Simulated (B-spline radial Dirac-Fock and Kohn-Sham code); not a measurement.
**Photoelectron lines of Rn at 6000 eV**

System: atomic radon, configuration [Xe] 4f14 5d10 6s2 6p6.

Input of the calculation (task.json; shells as n, l, electrons):

```json
{"items": [{
  "Z": 86,
  "q": 0,
  "cfg": [[1, 0, 2], [2, 0, 2], [2, 1, 6], [3, 0, 2], [3, 1, 6], [3, 2, 10], [4, 0, 2], [4, 1, 6], [4, 2, 10], [4, 3, 14], [5, 0, 2], [5, 1, 6], [5, 2, 10], [6, 0, 2], [6, 1, 6]],
  "A": 222,
  "rrms": 5.6915,
  "do": ["binding", "quiet", "photo", "scan"],
  "hv": [21.22, 40.81, 60, 80, 100, 150, 200, 300, 400, 600, 800, 1000, 1253.6, 1486.9, 2000, 2984.4, 4000, 5414.7, 6000, 8047.8, 9251.7, 12000, 15000, 17479.3, 22162.9, 30000, 40000, 59318.2, 80000, 100000, 150000, 200000]
}]}
```

Command: `python xray_run.py task.json out`

The computed values come from a radial atomic solver: Dirac-Hartree-Slater photoionisation with all multipoles and Dirac-Fock thresholds. The asymmetry parameter β is from the dipole term alone. Kinetic energies are from the vacuum level.

The last column is dσ/dΩ = σ/(4π) · [1 − (β/2) P₂(cos θ)] at θ = 90° from the beam of unpolarised light.

```tsv
subshell	electrons	binding (eV)	kinetic (eV)	σ (kb)	β	dσ/dΩ (kb/sr)
3s	2	4489.5	1510.5	11.0	1.84	1.28
3p1/2	2	4164.1	1835.9	16.3	1.47	1.78
3p3/2	4	3543.2	2456.8	35.2	1.55	3.89
3d3/2	4	3021.0	2979.0	36.8	1.24	3.84
3d5/2	6	2893.0	3107.0	?	?	?
4s	2	1104.9	4895.1	3.53	1.87	0.412
4p1/2	2	961.2	5038.8	4.51	1.68	0.510
4p3/2	4	803.9	5196.1	8.81	1.74	1.01
4d3/2	4	571.4	5428.6	6.94	1.40	0.745
4d5/2	6	542.1	5457.9	9.21	1.30	0.971
4f5/2	6	236.4	5763.6	1.67	0.93	0.163
4f7/2	8	229.6	5770.4	2.04	0.90	0.199
5s	2	222.3	5777.7	0.861	1.88	0.101
5p1/2	2	168.3	5831.7	0.987	1.71	0.112
5p3/2	4	135.8	5864.2	1.84	1.77	0.212
5d3/2	4	55.49	5944.5	1.07	1.42	0.115
5d5/2	6	51.03	5949.0	1.40	1.30	0.147
6s	2	28.00	5972.0	0.143	1.88	0.0167
6p1/2	2	13.75	5986.3	0.126	1.71	0.0143
6p3/2	4	9.83	5990.2	0.209	1.77	0.0240
```

Task: What are σ and β for 3d5/2?

Result: σ = 49.1 kb, the largest of all subshells and 26 % of the total, and β = 1.23, which gives dσ/dΩ = 5.11 kb/sr.
